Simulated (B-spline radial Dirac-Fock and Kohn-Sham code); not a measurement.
Total and shell-resolved photoionisation of Md⁶⁺

System: the Md⁶⁺ ion, [Rn] 5f9.

The run's input, task.json:

```json
{"items": [{
  "Z": 101,
  "q": 6,
  "cfg": [[1, 0, 2], [2, 0, 2], [2, 1, 6], [3, 0, 2], [3, 1, 6], [3, 2, 10], [4, 0, 2], [4, 1, 6], [4, 2, 10], [4, 3, 14], [5, 0, 2], [5, 1, 6], [5, 2, 10], [5, 3, 9], [6, 0, 2], [6, 1, 6]],
  "A": 258,
  "rrms": 5.8921,
  "do": ["binding", "quiet", "photo"],
  "hv": [40.81, 100, 294.0, 295.0, 400, 1070.0, 2000, 3480.0, 4000, 4080.0, 5414.7, 6000, 36800.0, 64600.0, 80000, 184000.0]
}]}
```

Launch: `python xray_run.py task.json out`

Level of theory: a relativistic central-field model (Hartree-Slater potential of the initial state, Latter tail, multipole expansion of the photon field, Dirac-Fock thresholds); a B-spline atomic structure program.

Computed thresholds (eV): K 145621.7, L1 28498.9, L2 27539.3, L3 21457.2, M1 7549.7, M2 7112.0, M3 5665.7, M4 4994.5, M5 4721.9, N1 2132.7, N2 1929.0, N3 1531.2, N4 1212.3, N5 1142.0, N6 720.5, N7 701.5, O1 576.3, O2 489.7, O3 386.8, O4 257.5, O5 241.9, O6 99.06, O7 96.44, P1 154.2, P2 123.3, P3 102.0.

```csv
photon energy (eV),total (b),K (%),L (%),M (%),N (%),O (%),P (%)
100,1.225e+07,–,–,–,–,100.0,–
294,622700,–,–,–,–,78.2,21.8
295,620900,–,–,–,–,78.3,21.7
400,883300,–,–,–,–,90.4,9.6
1070,2.760e+06,–,–,–,83.6,15.6,0.8
2000,1.073e+06,–,–,–,85.1,14.1,0.8
3480,321800,–,–,–,83.2,15.7,1.1
4000,232800,–,–,–,82.7,16.1,1.2
4080,222200,–,–,–,82.6,16.2,1.2
5414.7,352000,–,–,67.7,26.3,5.5,0.5
6000,318100,–,–,72.0,22.7,4.8,0.4
36800,13140,–,73.6,19.3,5.4,1.4,0.2
64600,3073,–,74.4,18.7,5.2,1.4,0.3
80000,1752,–,74.5,18.6,5.2,1.4,0.3
184000,758.6,74.5,19.1,4.7,1.3,0.4,0.1
```
